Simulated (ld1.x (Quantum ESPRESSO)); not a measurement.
**Scattering properties, PAW potential for sulfur**

sulfur (S), PAW, made with ld1.x (Quantum ESPRESSO) 7.5 (PBE, scalar-relativistic). Core [Ne], reference 3s1.5 3p4.5. Waves: 3s (bound): rcut 1.00, rcutus 1.25 bohr; 3s channel at 2.15 Ry: rcut 1.00, rcutus 1.25 bohr; 3p (bound): rcut 1.15, rcutus 1.25 bohr; 3p channel at 1.7 Ry: rcut 1.15, rcutus 1.25 bohr; 3d channel at 0.3 Ry: rcut 1.00, rcutus 1.20 bohr. Local part: all-electron potential smoothed inside 1.25 bohr (lloc = -1). Core correction: a·sin(br)/r model core inside 1.00 bohr. Augmentation charge: BESSEL, radius 1.15 bohr.

The phase is arctan(r·u′/u) with u = r·R(r), unwrapped; energies in Ry, scanned from -3 to 5 Ry. A pole is an energy at which the radial function vanishes at the test radius. The pseudo phase is shifted by a multiple of π to meet the all-electron one at the reference energy, and phase errors are pseudo minus all-electron; the curves can meet again beyond the range given. Levels narrower than the energy grid can be missing from the lists of poles.

Task: For each channel, where are the poles, and over which energies does the pseudopotential scatter like the atom?

Result:

| channel | radius (bohr) | reference energy (Ry) | poles, all-electron | poles, pseudo | unbroken range about the reference energy with phases within 0.05 rad | phase error 1 Ry above the reference energy (rad) |
| --- | --- | --- | --- | --- | --- | --- |
| s | 1.34 | -1.29 | none | none | the whole range | -0.000 |
| p | 1.34 | -0.54 | none | none | the whole range | +0.000 |
| d | 1.34 | 0.30 | none | none | the whole range | +0.001 |

Phases in the s channel:

```tsv
E (Ry)	all-electron	pseudo
-3.00	0.838	0.837
-2.76	0.783	0.783
-2.52	0.721	0.720
-2.28	0.647	0.647
-2.04	0.562	0.562
-1.80	0.463	0.463
-1.56	0.349	0.349
-1.32	0.220	0.220
-1.08	0.077	0.077
-0.84	-0.075	-0.075
-0.60	-0.230	-0.230
-0.36	-0.380	-0.380
-0.12	-0.521	-0.521
0.12	-0.647	-0.647
0.36	-0.758	-0.758
0.60	-0.855	-0.855
0.84	-0.938	-0.938
1.08	-1.009	-1.009
1.32	-1.070	-1.070
1.56	-1.123	-1.123
1.80	-1.169	-1.169
2.04	-1.210	-1.210
2.28	-1.246	-1.246
2.52	-1.277	-1.277
2.76	-1.305	-1.305
3.00	-1.330	-1.331
3.24	-1.353	-1.354
3.48	-1.374	-1.375
3.72	-1.393	-1.394
3.96	-1.410	-1.412
4.20	-1.426	-1.429
4.44	-1.441	-1.445
4.68	-1.454	-1.460
4.92	-1.467	-1.476
```

The calculation behind this took 1.6 s of wall time on one thread (processor not recorded).
